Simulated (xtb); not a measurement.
xtb input:

```bash
xtb mol.xyz --gfnff --opt tight --chrg 0 --uhf 2
```
mol.xyz:
```
3

F     -1.12968485    -0.21998396     0.01408414
C     -0.02344835     0.49606341     0.02044072
F      1.14531708    -0.11072499    -0.02771129
```

What final total energy does it print?

-0.29821 Eh (GFN-FF). GFN-FF is a force field and does not describe spin states, so despite `--uhf 2` this is a force-field energy for the F–C–F connectivity, not an electronic energy of triplet CF2.
